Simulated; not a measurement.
Trial structure: Diboron tetrafluoride (intended: SMILES FB(F)B(F)F), every atom displaced at random, sigma 0.10 A.

```xyz
6

F     -1.4861    -1.0353     0.6497
B     -0.8841    -0.0596    -0.1040
F     -1.5202     1.0087    -0.7046
B      0.8961    -0.0680     0.0512
F      1.6083    -0.8907    -0.4844
F      1.3860     1.0450     0.5921
```
Charge 0, spin multiplicity 1.

Q: Where does a relaxation with B3LYP (VWN5)/def2-TZVP, restricted take it?

A: After 30 energy evaluations the energy has fallen by 16.5 kcal/mol and the intended bonds are there. The end point (D2d): very flat minimum (lowest mode 13 cm⁻¹; its symmetry is not resolved).

Final geometry:
```xyz
6

F     -1.5549    -0.8253     0.7616
B     -0.8587    -0.0313    -0.0346
F     -1.5453     0.7117    -0.8865
B      0.8587     0.0314     0.0345
F      1.6112    -0.7780    -0.6920
F      1.4890     0.8916     0.8169
```

Bonds are judged by distance (1.2 times the sum of covalent radii, 1.32 for bridging hydrogen, 1.5 where pieces are held stiffly; atoms across a flat four-ring of two O, N, S or halogen bridges, and doubly bridged s-block atoms, are not joined).
